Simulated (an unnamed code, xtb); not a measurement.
One start relaxed at several levels (xtb for GFN2-xTB, else the unnamed code in def2-TZVP with def2 ECPs; the unnamed code runs restricted): WOF4, start shape: square pyramidal, O at the apex, trans F/F, F/F.

```xyz
6

W     -0.0116    -0.0246    -0.0259
O      0.6087     1.2903     1.3581
F     -0.2599     1.2252    -1.7481
F     -2.1391     0.0446     0.2158
F     -0.0387    -1.8580     1.0820
F      1.8406    -0.6774    -0.8819
```
Charge 0, spin multiplicity 1.

Bonds are judged by distance (1.2 times the sum of covalent radii, 1.32 for bridging hydrogen, 1.5 where pieces are held stiffly; atoms across a flat four-ring of two O, N, S or halogen bridges, and doubly bridged s-block atoms, are not joined).

```json
[
 {"level": "GFN2-xTB", "first stationary point": "minimum", "lowering from it (kcal/mol)": "0.0", "final structure": "same bonds, distorted square pyramidal, O at the apex", "point group": "C4v", "F–W bonds (Å)": "1.853", "O–W bonds (Å)": "1.672", "lowest mode (cm⁻¹)": "99", "rough cost (core-s, shared machine)": "-"},
 {"level": "PBE", "first stationary point": "minimum", "lowering from it (kcal/mol)": "0.0", "final structure": "same bonds, square pyramidal, O at the apex, trans F/F, F/F", "point group": "C4v", "F–W bonds (Å)": "1.869", "O–W bonds (Å)": "1.695", "lowest mode (cm⁻¹)": "96", "rough cost (core-s, shared machine)": "80"},
 {"level": "PBE0", "first stationary point": "minimum", "lowering from it (kcal/mol)": "0.0", "final structure": "?", "point group": "C4v", "F–W bonds (Å)": "?", "O–W bonds (Å)": "?", "lowest mode (cm⁻¹)": "?", "rough cost (core-s, shared machine)": "200"}
]
```

Q: Estimate the withheld PBE0 entries.

A: 
- PBE0, final structure: same bonds, square pyramidal, O at the apex
- PBE0, F–W bonds (Å): 1.848
- PBE0, O–W bonds (Å): 1.671
- PBE0, lowest mode (cm⁻¹): 100

Spin–orbit coupling is left out, which matters for heavy atoms.
